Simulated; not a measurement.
An input meant for (ClBe-mu-H)2 (Be₂H₂Cl₂) (charge 0, singlet).

```yaml
crystal:
  periodic: [false, false, false]
  atoms:
    - {symbol: Be, position_ang: [0.141902, 0.381472, -0.903600]}
    - {symbol: Cl, position_ang: [0.403126, 1.083600, -2.566911]}
    - {symbol: H, position_ang: [-0.971347, 0.519663, 0.066900]}
    - {symbol: Be, position_ang: [-0.141628, -0.381252, 0.903729]}
    - {symbol: Cl, position_ang: [-0.402920, -1.082905, 2.567233]}
    - {symbol: H, position_ang: [0.970867, -0.520578, -0.067361]}
basis:
  gaussian: {orbitals: cc-pVDZ, final_grid: {core_spheres: 1, valence_spheres: 1, degree: 3}}
magnetization: {spin_polarized: true, initial_magnetization: 0}
hamiltonian: {xc: {name: r2SCAN}}
scf: {omitted_lower_state_checks: [starts]}
output: {forces: true}
```

```sh
$ dft run in.yaml --threads 4 --pin off --events-out ev --progress --plain --max-ram 3916MiB
```

It prints (some lines left out):

```
Functional definition: r2SCAN
920 factors; their error is unknown
mean field evaluation 1: about -25882.1224 eV, gradient 1.2e1 eV
mean field evaluation 2: about -25882.3554 eV, gradient 1.0e1 eV
mean field evaluation 4: about -25882.8781 eV, gradient 5.7e-1 eV
mean field evaluation 8: about -25886.6259 eV, gradient 7.4e-1 eV
mean field evaluation 16: about -25924.5414 eV, gradient 9.4e0 eV
mean field evaluation 32: about -26003.2707 eV, gradient 1.8e-1 eV
mean field -26003.30641977 eV, -955.6038852524 hartree, gradient 9.5e-6 eV, S^2 0.332046; 2 other end points of the search recorded, 0 dependent functions left out
reference -26003.30646190 eV, -955.6038868008 hartree; 22, 22 occupied and 52, 52 virtual orbitals, 920 factors
Total energy: -26003.30646190 eV, -955.6038868008 hartree
Atom 0 at     0.141902     0.381472    -0.903600 Å, force     0.973199     2.610038    -6.146339 eV/Å
Atom 1 at     0.403126     1.083600    -2.566911 Å, force    -1.054881    -2.840062     6.706545 eV/Å
Atom 2 at    -0.971347     0.519663     0.066900 Å, force     0.334880    -0.187042    -0.026187 eV/Å
Atom 3 at    -0.141628    -0.381252     0.903729 Å, force    -0.966332    -2.581161     6.160056 eV/Å
Atom 4 at    -0.402920    -1.082905     2.567233 Å, force     1.055153     2.822530    -6.714298 eV/Å
Atom 5 at     0.970867    -0.520578    -0.067361 Å, force    -0.342019     0.175696     0.020224 eV/Å
Dipole moment:    -0.000132    -0.000725    -0.000326 e Å
Checks for a lower state left out: starts
```

Task: Something in this input is off. What?

Result: The integration grid is far too coarse. The calculation finished and met its thresholds. The result belongs to that input, not to the species as meant. The unrestricted singlet has broken spin symmetry (⟨S²⟩ up to 0.33).

Cost: the calculation behind this (6 atoms in its input) took 2.3 s of wall time on 4 threads of Arm Neoverse V1. The host was shared, and the program was a development build.
